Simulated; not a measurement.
A nudged elastic band was laid between two geometries of CH3BClO (7 atoms, charge -1, multiplicity 1).

All numbers below come from RKS PBE-D4/6-31G*.

```json
{
 "movable images": "7",
 "climbing image": "yes",
 "spring": "5.0 eV/Å²",
 "optimiser": "quadratic models (default)",
 "start path": "through a guess of the saddle point",
 "force threshold": "0.03 eV/Å",
 "iteration limit": "60",
 "end points": "relaxed"
}
```

First end point:

```xyz
7
Properties=species:S:1:pos:R:3
C -0.569 1.041 -0.066
B 0.107 -0.234 0.011
O 1.465 -0.546 0.322
Cl -0.870 -1.889 -0.351
H -0.043 1.988 0.131
H -1.630 1.154 -0.321
H 1.540 -1.516 0.273
```

Last end point:

```xyz
7
Properties=species:S:1:pos:R:3
C -0.476 0.876 -0.055
B -0.041 -0.510 -0.047
O 1.251 -1.066 0.233
Cl -1.231 -1.937 -0.443
H 0.208 1.713 0.174
H -1.500 1.196 -0.285
H 1.789 -0.272 0.423
```

Problem. What changes between the two ends?

Solution. No bond is made or broken.

Problem. Give the energies along the band, and the barrier.

Solution. The run converged. The highest image is number 4 of 0 to 8, 0.159 eV above the first end and 0.145 eV above the last; the last end lies 0.014 eV above the first. A vibrational analysis at the climbing image gives one clearly imaginary mode, 345i cm⁻¹: a first-order saddle point. Limits of this set-up: an anion without diffuse functions, the dipole of an ion depends on the origin.

```
image  path coordinate (Å)  energy (eV)
    0                 0.00        0.000
    1                 0.31        0.011
    2                 0.63        0.060
    3                 0.94        0.126
    4                 1.25        0.159
    5                 1.50        0.135
    6                 1.75        0.079
    7                 1.99        0.030
    8                 2.24        0.014
```

Problem. What is the geometry of the highest image?

Solution. 
```xyz
7
Properties=species:S:1:pos:R:3
C -0.562 0.915 0.001
B 0.001 -0.413 0.100
O 1.285 -0.844 0.582
Cl -1.052 -1.937 -0.498
H -0.015 1.805 0.352
H -1.565 1.129 -0.393
H 1.908 -0.654 -0.143
```

Problem. What are the harmonic wavenumbers there?

Solution. 345i, 284, 326, 444, 474, 562, 615, 795, 936, 1022, 1313, 1500, 3016, 3093, 3665 cm⁻¹.

Time of the run: 4.4 min on 1 thread of Arm Neoverse V1, with other jobs on the host, peak memory 0.24 GiB.
